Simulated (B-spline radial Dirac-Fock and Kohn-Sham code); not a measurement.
**Fr¹¹⁺: scattering cross sections and density moments**

System: the Fr¹¹⁺ ion, configuration 1s2 2s2 2p6 3s2 3p6 3d10 4s2 4p6 4d10 4f14 5s2 5p6 5d8.

The run's input, task.json:

```json
{"items": [{
  "Z": 87,
  "q": 11,
  "cfg": [[1, 0, 2], [2, 0, 2], [2, 1, 6], [3, 0, 2], [3, 1, 6], [3, 2, 10], [4, 0, 2], [4, 1, 6], [4, 2, 10], [4, 3, 14], [5, 0, 2], [5, 1, 6], [5, 2, 8]],
  "A": 223,
  "rrms": 5.6951,
  "do": ["scatter"],
  "s": [0.0, 0.1, 0.11, 0.14, 0.16, 0.2, 0.23, 0.28, 0.34, 0.4, 0.48, 0.58, 0.69, 0.83, 0.99, 1.18, 1.41, 1.69, 2.02, 2.42, 2.9, 3.47, 4.15],
  "pz": [0, 0.1, 0.2, 0.3, 0.4, 0.5, 0.6, 0.8, 1.0, 1.2, 1.4, 1.6, 1.8, 2.0, 2.5, 3.0, 4.0, 5.0, 7.0, 10.0, 15.0, 20.0, 30.0, 40.0, 60.0, 100.0],
  "hv_scatter": [1000, 2000, 5000, 8047.8, 17479.3, 30000, 200000, 1000000]
}]}
```

Launch: `python xray_run.py task.json out`

Level of theory: relativistic Hartree-Fock (Dirac-Fock) wave functions, averaged over the configuration; a radial atomic solver.

```
Sum of ⟨r⟩                          : 29.82 bohr
Sum of ⟨r²⟩                         : 20.33 bohr²
Sum of ⟨1/r⟩                        : 706.65 per bohr
Langevin diamagnetic susceptibility : -16.1 × 10⁻⁶ cm³/mol
Lamb shielding (α²/3)Σ⟨1/r⟩         : 12540 ppm
```

Coherent scattering is the Thomson cross section weighted by f₀², without anomalous dispersion; incoherent scattering is Klein-Nishina weighted by S. The Lamb formula is the non-relativistic shielding expression. Electron correlation is left out. A dash stands where the photon energy is too low for the impulse approximation behind that column.

| hν (keV) | coherent (b) | incoherent (b) | incoherent per electron (b) |
| --- | --- | --- | --- |
| 1 | 3794 | – | – |
| 2 | 3656 | 1.037 | 0.0136 |
| 5 | 2946 | 4.613 | 0.0607 |
| 8.0478 | 2231 | 8.347 | 0.110 |
| 17.4793 | 1076 | 16.95 | 0.223 |
| 30 | 540.2 | 23.28 | 0.306 |
| 200 | 25.28 | 28.12 | 0.370 |
| 1000 | 1.225 | 15.85 | 0.209 |

Incoherent scattering overtakes coherent scattering between 30 and 200 keV.

Values without a named source are computed, but for edge energies of neutral atoms, which are taken from tables.
